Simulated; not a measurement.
Reaction (ligand exchange at a Ge–C bond): `C[C](F)(F)[GeH3]` + `CC#CS` → `CC#C[S][GeH3]` + `CC(F)F`

Calculated with an electronic-structure code (gas phase, PBE0-D4/def2-TZVP geometries, no zero-point term in ΔE). CBS: MP2 limit from def2 TZ/QZ plus the TZ coupled-cluster correction, frozen cores. Functionals use def2-TZVPP. B3LYP here is the variant with VWN-RPA as its local correlation; programs differ in this. For Ge outer-core shells are correlated without core-valence functions, which leaves a few kJ/mol of doubt a bond. Scalar relativity is left out up to krypton. Each species was taken in one conformer, which may not be the lowest.

`C[C](F)(F)[GeH3]`:

Z-matrix (Å, degrees):
```
C
C 1 1.501
H 1 1.091 2 110.2
H 1 1.091 2 110.2 3 -120.4
H 1 1.093 2 109.2 3 119.8
F 2 1.372 1 108.9 3 -62.3
F 2 1.372 1 108.9 3 -177.3
Ge 2 2.003 1 116.2 3 60.2
H 8 1.535 2 108.5 1 59.5
H 8 1.535 2 108.5 1 -59.8
H 8 1.532 2 108.3 1 179.9
```

`CC#CS`:

Cartesian coordinates in Å:
```
C 0.210 0.736 -1.278
C 0.087 0.104 0.020
C -0.019 -0.430 1.095
S -0.066 -1.076 2.646
H 1.147 1.295 -1.341
H -0.612 1.432 -1.467
H 0.215 -0.011 -2.076
H -0.962 -2.049 2.401
```

`CC#C[S][GeH3]`:

```xyz
11

C    -2.312   -0.891   -0.642
C    -1.291    0.031   -0.188
C    -0.443    0.801    0.191
S     0.694    1.917    0.726
Ge    2.490    0.591    0.572
H    -2.819   -0.513   -1.533
H    -1.870   -1.859   -0.896
H    -3.065   -1.062    0.132
H     2.290   -0.620    1.492
H     2.654    0.149   -0.887
H     3.672    1.456    1.033
```

`CC(F)F`:

Cartesian coordinates in Å:
```
C 0.172 -0.713 -0.281
C -0.139 0.621 0.324
F -1.430 0.965 0.069
F 0.646 1.585 -0.230
H 0.004 -0.671 -1.358
H -0.472 -1.477 0.155
H 1.213 -0.973 -0.088
H 0.005 0.663 1.409
```

| level | ΔE (kJ/mol) |
| --- | --- |
| PBE-D4 | -88.1 |
| B3LYP | -90.6 |

(1) What does CCSD(T)/CBS give? (Estimate.)

Largest T1 diagnostic among the species: 0.012.

Results:

(1) Computed: -88.9 kJ/mol. The listed levels differ from it by 0.8, -1.7 kJ/mol.

In def2-TZVPP, CCSD(T) changes the Hartree–Fock value by +14.4 kJ/mol (the triples alone add +0.6 kJ/mol) and MP2 changes it by +7.2 kJ/mol. From PBE to PBE0 (25 % exact exchange), in def2-TZVPP and without D4, ΔE moves by −5.9 kJ/mol.

CCSD(T)/CBS has its own doubt, a few kJ/mol and more with outer-core shells, so smaller differences from it don't rank the levels.

Wall times of runs on species here (8 to 11 atoms): PBE-D4/def2-TZVPP single point (4 runs), 2.3 to 2.8 s each on 2 to 4 threads; PBE0-D4/def2-TZVPP single point (4 runs), 2.9 to 3.6 s each on 2 to 4 threads; PBE0-D4/def2-TZVP relaxation (4 runs), 15 to 30 s each on 2 to 4 threads; PBE0-D4/def2-TZVP vibrational analysis (2 runs), 87 to 94 s each on 2 threads; CCSD(T)/def2-TZVPP single point (4 runs), 55 s to 5.4 min each on 2 to 4 threads. They ran on Arm Neoverse V1 or Arm Neoverse V2 (where recorded). Some hosts were shared with other jobs. The program was a development build.
